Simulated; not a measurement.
Reactions of GaH$_{5}$SSi, SMILES `[SiH3][GaH][SH]`.

Computed with an electronic-structure code on PBE0-D4/def2-TZVP structures; ΔE is electronic, products minus reactants. CBS: MP2 limit from def2 TZ/QZ plus the TZ coupled-cluster correction, frozen cores. This one scheme is used for every species. For Ga outer-core shells are correlated without core-valence functions, which leaves a few kJ/mol of doubt a bond. Scalar relativity is left out up to krypton. One conformer a species, not always the lowest.

**Question.** Order these by ΔE at CCSD(T)/CBS, lowest first. (Estimate.)
A. `[SiH3][GaH][SH]` + `O[Si](O)(F)Cl` → `O[Si](F)(Cl)O[SiH3]` + `[SH][GaH2]`
B. `[SiH3][GaH][SH]` + `O[SiH3]` → `O[SiH2][GaH][SiH3]` + H₂S
C. `[SiH3][GaH][SH]` + `O=C(O)O` → `O=C(O)O[SiH3]` + `[SH][GaH2]`
D. `[SiH3][GaH][SH]` + `N=CF` → `F/C=N/[SiH3]` + `[SH][GaH2]`

**Answer.** A (-19.0 kcal/mol), C (-13.8 kcal/mol), D (-5.3 kcal/mol), B (+24.4 kcal/mol).

Largest T1 diagnostic: 0.014, for `O=C(O)O`.

Wall-clock times of runs on species here: PBE0-D4/def2-TZVP vibrational analysis (8 runs), 2.9 s to 2.8 min each. They ran on 2 threads of various AMD EPYC, Arm Neoverse and Intel Xeon processors (where recorded). Some shared hosts; development build.
